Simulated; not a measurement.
Q: Coulomb parameter of the 6d shell of neutral rutherfordium in the model configuration [Rn] 5f14 6d3 7s1, as a second difference U = [E(n + 0.25) + E(n - 0.25) - 2 E(n)] / (0.25)^2 with all orbitals relaxed. "Bare": the charge of the atom changes with n. "Screened": the 7s shell takes up the change at fixed total charge, which measures U(6d,6d) + U(7s,7s) - 2 U(6d,7s). All-electron calculation, Dirac Kohn-Sham, LDA (Slater exchange, Perdew-Wang correlation), spin-unpolarised, spherical densities, point nucleus; open shells are shared between the two j in proportion to 2j + 1. Program: a radial shooting solver on a logarithmic mesh with Libxc functionals. Estimate both.

A: U(bare) = 5.572 eV, U(screened by 7s) = 0.099 eV. The step up makes a negative ion, whose loosely bound charge lowers the bare value.

Timing: 5 timed runs behind this took 0.25 to 0.27 s of wall time each (median 0.25 s), on one thread (processor not recorded).
